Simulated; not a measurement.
Values are calculated unless marked as measured or tabulated.
Ni, configuration [Ar] 3d6 4s2 4p2 (not the ground configuration).

Code: a radial shooting solver on a logarithmic mesh with Libxc functionals. Model: scalar-relativistic Kohn-Sham, exchange-only PBE, spin-polarised, spherical densities, finite nucleus; open shells are filled with parallel spins first; Fermi nuclear charge, rms radius 3.7757 fm.

Energy parts (hartree):
| part | energy |
|---|---|
| total | -1518.52977 |
| kinetic | 1540.79251 |
| electron-nucleus | -3631.66969 |
| Hartree | 633.82830 |
| exchange | -61.48089 |

Orbitals (lengths in bohr, moments of r in powers of bohr; <r^-3> diverges for s and p1/2):
| orbital | occ. | eigenvalue (hartree) | <r^2> | <r^-3> | <1/r> |
|---|---|---|---|---|---|
| 1s up | 1 | -302.4233 | 0.003936 | - | 28.09 |
| 1s down | 1 | -302.4211 | 0.003936 | - | 28.09 |
| 2s up | 1 | -36.78817 | 0.07095 | - | 6.063 |
| 2s down | 1 | -36.68670 | 0.07068 | - | 6.075 |
| 2p up | 3 | -31.73483 | 0.05705 | 622.8 | 5.951 |
| 2p down | 3 | -31.65722 | 0.05678 | 625.0 | 5.961 |
| 3s up | 1 | -4.74281 | 0.6121 | - | 1.950 |
| 3s down | 1 | -4.53136 | 0.6181 | - | 1.938 |
| 3p up | 3 | -3.27061 | 0.6771 | 83.58 | 1.813 |
| 3p down | 3 | -3.06283 | 0.6877 | 81.98 | 1.799 |
| 3d up | 5 | -0.92016 | 0.9481 | 8.356 | 1.501 |
| 3d down | 1 | -0.71935 | 1.016 | 8.051 | 1.471 |
| 4s up | 1 | -0.37945 | 6.340 | - | 0.5614 |
| 4s down | 1 | -0.28119 | 6.925 | - | 0.5415 |
| 4p up | 2 | -0.14187 | 11.42 | 4.711 | 0.4237 |
| 4p down | 0 | -0.06449 | 15.55 | 3.596 | 0.3758 |

The highest occupied level is 4p up at -3.860 eV. The electron density at the nucleus is 1.98e+04 e/bohr^3 (large components only). The spin density at the nucleus is -0.456 e/bohr^3 (1s -0.129, 2s -3.207, 3s 1.927, 4s 0.952). The density falls to 0.001 e/bohr^3 at r = 4.67 bohr.

Timing: the calculation behind this took 0.24 s of wall time on one thread of Arm Neoverse N1. The host was shared, so the time is rough.
